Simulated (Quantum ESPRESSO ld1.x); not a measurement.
The americium ion Am84+, 11 electrons, occupied as [Ne] 3s1. Calculated with ld1.x of Quantum ESPRESSO 7.5: scalar-relativistic Kohn-Sham, LDA (Slater exchange, VWN5 correlation), spin-polarised, spherical densities, point nucleus; open shells are filled with parallel spins first.

Radial electron density D(r) = 4 pi r^2 rho(r):

r (bohr),D(r) (e/bohr),spin D(r)
0.001002,26.05,0.469
0.001234,33.59,0.597
0.001531,43.27,0.757
0.001885,54.48,0.933
0.002339,68.05,1.13
0.00288,82.62,1.32
0.003575,98.50,1.49
0.004401,113.2,1.58
0.005462,125.9,1.56
0.006725,133.6,1.37
0.008347,135.0,1.00
0.01028,129.6,0.533
0.01275,119.4,0.103
0.0157,110.0,0.0208
0.01949,108.0,0.575
0.024,118.0,1.76
0.02978,137.6,3.16
0.03667,153.5,3.65
0.04551,150.5,2.47
0.05603,122.4,0.517
0.06954,78.41,0.338
0.08562,41.88,3.75
0.1063,21.21,8.63
0.1308,12.69,9.87
0.1624,6.819,6.47
0.1999,2.513,2.49
0.2481,0.4859,0.485
0.3055,0.04866,0.0487
0.3791,0.001804,0.00180

D(r) has 2 maxima, at r = 0.00783, 0.0400 bohr, and minima at 0.0183 bohr, inside which lie 1.96 electrons.

Run time: the run behind this took 0.7 s of wall time on one thread (processor not recorded).
